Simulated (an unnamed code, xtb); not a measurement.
## C3H4BBrN2: which of two isomers lies lower

Structure a: `Bn1cnc(Br)c1`, a singlet. Structure b: `Bc1nc(Br)c[nH]1`, a singlet. Both are isolated molecules in the gas phase, relaxed with B3LYP/def2-SVP; the shapes shown needn't be the lowest conformers.

a (Å):

```xyz
11

C    -0.9534   -0.5927    0.5344
C    -0.2925    1.1826   -0.4299
C    -1.6200    1.3947   -0.1863
B    -3.3873   -0.0695    0.9209
Br    0.9052    2.3648   -1.2654
N    -2.0748    0.2339    0.4500
N     0.1124   -0.0559    0.0219
H    -3.5635   -1.1366    1.4442
H    -4.2561    0.7470    0.7765
H    -1.0165   -1.5800    0.9930
H    -2.2744    2.2353   -0.3960
```

b (Å):

```xyz
11

C    -2.1256    0.1485   -0.1319
C    -1.8051    1.0613    1.7896
C    -0.5632    1.0964    1.1490
B    -2.7447   -0.5330   -1.3459
Br   -2.1548    1.7229    3.5206
N    -2.7353    0.4934    1.0190
N    -0.7903    0.5188   -0.0526
H    -2.0466   -0.7720   -2.3037
H    -3.9091   -0.8261   -1.3463
H     0.4032    1.4778    1.4683
H    -0.1043    0.3738   -0.7862
```

Quicker runs give these differences E(b) − E(a): GFN2-xTB +84.6 kJ/mol; HF/STO-3G +102.8 kJ/mol (at GFN2-xTB geometries); r2SCAN-D4/def2-SVP +55.3 kJ/mol (at GFN2-xTB geometries).

Estimate E(b) − E(a) at the level CCSD(T)/def2-SVP + ΔMP2/def2-TZVPP.

Calculated at CCSD(T)/def2-SVP + ΔMP2/def2-TZVPP: E(b) − E(a) = +70.3 kJ/mol, so structure a lies lower.

The same difference at several levels:

```json
{"level": "GFN2-xTB", "geometry": "GFN2-xTB", "E(b) − E(a) (kJ/mol)": "+84.6", "departure from the last row (kJ/mol)": "+14.3", "job, with rough time for the two": "optimisation"}
{"level": "HF/STO-3G", "geometry": "GFN2-xTB", "E(b) − E(a) (kJ/mol)": "+102.8", "departure from the last row (kJ/mol)": "+32.5", "job, with rough time for the two": "single point, 0.66 s"}
{"level": "r2SCAN-D4/def2-SVP", "geometry": "GFN2-xTB", "E(b) − E(a) (kJ/mol)": "+55.3", "departure from the last row (kJ/mol)": "−15.0", "job, with rough time for the two": "single point, 7.8 s"}
{"level": "B3LYP/def2-SVP", "geometry": "B3LYP/def2-SVP", "E(b) − E(a) (kJ/mol)": "+61.6", "departure from the last row (kJ/mol)": "−8.6", "job, with rough time for the two": "optimisation, 58 s"}
{"level": "HF/def2-SVP", "geometry": "B3LYP/def2-SVP", "E(b) − E(a) (kJ/mol)": "+83.4", "departure from the last row (kJ/mol)": "+13.1", "job, with rough time for the two": "part of the CCSD(T) run"}
{"level": "MP2/def2-SVP", "geometry": "B3LYP/def2-SVP", "E(b) − E(a) (kJ/mol)": "+64.6", "departure from the last row (kJ/mol)": "−5.7", "job, with rough time for the two": "part of the CCSD(T) run"}
{"level": "CCSD(T)/def2-SVP", "geometry": "B3LYP/def2-SVP", "E(b) − E(a) (kJ/mol)": "+73.4", "departure from the last row (kJ/mol)": "+3.1", "job, with rough time for the two": "single point"}
{"level": "CCSD(T)/def2-SVP + ΔMP2/def2-TZVPP", "geometry": "B3LYP/def2-SVP", "E(b) − E(a) (kJ/mol)": "+70.3", "departure from the last row (kJ/mol)": "", "job, with rough time for the two": "single point, 2.5 min"}
```

As drawn, b has 1 C–B, 1 N–H in place of 1 B–N, 1 C–H.

The levels shown agree on the order. The largest departure from CCSD(T)/def2-SVP + ΔMP2/def2-TZVPP is that of HF/STO-3G, 32.5 kJ/mol. The last row adds to CCSD(T) the change of the MP2 difference between the two basis sets, here −3.1 kJ/mol.

With thermal terms from frequencies at re-optimised GFN2-xTB minima (ideal gas, soft modes damped towards free rotors, one conformer each, 298.15 K, 1 atm): the zero-point term adds −1.6 kJ/mol; ΔH is +69.2 and ΔG +68.2 kJ/mol.

The correlated steps freeze 15 core orbitals; the filled d shell of Br is correlated, in a basis made for valence electrons. Programs: unnamed code, xtb 6.7.1; the last row on 2 threads of Arm Neoverse V2 on a shared host.
